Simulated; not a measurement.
```yaml
crystal:
  periodic: [false, false, false]
  atoms:
    - {symbol: C, position_ang: [-6.114833, 1.202846, 0.173012]}
    - {symbol: C, position_ang: [-5.221544, 0.260836, 0.497218]}
    - {symbol: C, position_ang: [-3.753228, 0.485592, 0.689593]}
    - {symbol: C, position_ang: [-2.891490, -0.303039, -0.303463]}
    - {symbol: C, position_ang: [-1.393148, -0.104700, -0.092474]}
    - {symbol: C, position_ang: [-0.538920, -0.889599, -1.087101]}
    - {symbol: C, position_ang: [0.964435, -0.628847, -0.976765]}
    - {symbol: C, position_ang: [1.576949, -1.055757, 0.358202]}
    - {symbol: C, position_ang: [3.103395, -0.970265, 0.408822]}
    - {symbol: C, position_ang: [3.654707, 0.449506, 0.269720]}
    - {symbol: C, position_ang: [5.171210, 0.497734, 0.406714]}
    - {symbol: S, position_ang: [5.886330, 2.179109, 0.317386]}
    - {symbol: H, position_ang: [-7.173543, 0.966917, 0.031853]}
    - {symbol: H, position_ang: [-5.814039, 2.247810, 0.032643]}
    - {symbol: H, position_ang: [-5.565510, -0.777674, 0.613594]}
    - {symbol: H, position_ang: [-3.526378, 1.563776, 0.608089]}
    - {symbol: H, position_ang: [-3.468737, 0.184190, 1.716952]}
    - {symbol: H, position_ang: [-3.167039, -0.008017, -1.332646]}
    - {symbol: H, position_ang: [-3.132669, -1.379971, -0.224652]}
    - {symbol: H, position_ang: [-1.149653, 0.972840, -0.172604]}
    - {symbol: H, position_ang: [-1.135272, -0.394951, 0.942840]}
    - {symbol: H, position_ang: [-0.734838, -1.971606, -0.959127]}
    - {symbol: H, position_ang: [-0.870728, -0.643620, -2.112358]}
    - {symbol: H, position_ang: [1.483675, -1.164124, -1.793598]}
    - {symbol: H, position_ang: [1.152847, 0.446570, -1.152251]}
    - {symbol: H, position_ang: [1.159116, -0.442564, 1.177603]}
    - {symbol: H, position_ang: [1.270243, -2.096808, 0.571329]}
    - {symbol: H, position_ang: [3.455793, -1.396963, 1.366049]}
    - {symbol: H, position_ang: [3.533512, -1.610599, -0.385454]}
    - {symbol: H, position_ang: [3.370362, 0.874385, -0.709664]}
    - {symbol: H, position_ang: [3.201010, 1.108434, 1.031976]}
    - {symbol: H, position_ang: [5.482326, 0.122284, 1.396262]}
    - {symbol: H, position_ang: [5.659362, -0.146633, -0.343902]}
    - {symbol: H, position_ang: [5.526310, 2.422929, -0.963790]}
basis:
  gaussian: {orbitals: def2-TZVP}
magnetization: {spin_polarized: true, initial_magnetization: 2}
hamiltonian: {xc: pbe0, dispersion: d4}
scf: {omitted_lower_state_checks: [starts]}
output: {orbitals: {seedname: orbitals}}
```

```sh
$ dft run in.yaml --threads 4 --pin off --events-out ev --progress --plain --max-ram 6963MiB
```

(1) Does this run fit into the memory that it is given?

Answers

(1) No. It has 510 basis functions, and the program plans for 8 GiB where 7 GiB are given.

Time and hardware: the PBE0-D4/def2-TZVP single point behind this (34 atoms in its input) lasted 11 s of wall time on 4 threads of Arm Neoverse V2. The host was shared with other jobs. The program was a development build.
